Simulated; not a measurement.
Computed with an electronic-structure code on PBE0-D4/def2-TZVP structures; ΔE is electronic, products minus reactants. CBS: MP2 limit from def2 TZ/QZ plus the TZ coupled-cluster correction, frozen cores. DFT in def2-TZVPP. For Se outer-core shells are correlated without core-valence functions, which leaves a few kJ/mol of doubt a bond. Scalar relativity is left out up to krypton. One conformer a species, not always the lowest.

Reaction (formal exchange of groups at the Se–Si bond): `C[SiH](N)[SeH]` + `BN=C` → `C=NB[SeH]` + `C[SiH2]N`

Question: Is it downhill or uphill in electronic energy at CCSD(T)/CBS, and by how much? (Best estimate.)

Answer: The calculation gave: Uphill: ΔE = +4.4 kcal/mol.

Question: What do these levels give: r2SCAN-D4, PBE0-D4, ωB97X-V, r2SCAN, PBE0, HF/def2-TZVPP, MP2/def2-TZVPP, CCSD/def2-TZVPP, CCSD(T)/def2-TZVPP, MP2/def2-QZVPP, HF/CBS(def2), MP2/CBS(def2)? (An estimate is asked.)

Answer: the program gave: r2SCAN-D4 4.5, PBE0-D4 4.5, ωB97X-V 4.3, r2SCAN 4.4, PBE0 4.0, HF/def2-TZVPP 3.4, MP2/def2-TZVPP 3.5, CCSD/def2-TZVPP 3.6, CCSD(T)/def2-TZVPP 3.6, MP2/def2-QZVPP 4.0, HF/CBS(def2) 3.4, MP2/CBS(def2) 4.4 kcal/mol.

Largest T1 diagnostic among the species: 0.016.

The D4 term adds +1.0 kcal/mol with B3LYP and +0.6 kcal/mol with PBE0; it sums over pairs of atoms, weighted by their polarisabilities, and B3LYP, whose exchange is more repulsive, gets the larger term.

B3LYP here is the variant with VWN-RPA as its local correlation; programs differ in this.

Wall times of runs on species here (7 to 11 atoms): PBE0-D4/def2-TZVPP single point (4 runs), 1.2 to 5.5 s each; wB97X-V/def2-TZVPP single point (4 runs), 3.7 to 11 s each; PBE0-D4/def2-TZVP relaxation (4 runs), 8 to 45 s each; CCSD(T)/def2-TZVPP single point (4 runs), 12 s to 2.7 min each. They ran on 2 to 4 threads of Arm Neoverse V1 or Arm Neoverse V2 (where recorded). Some hosts were shared with other jobs. The program was a development build.
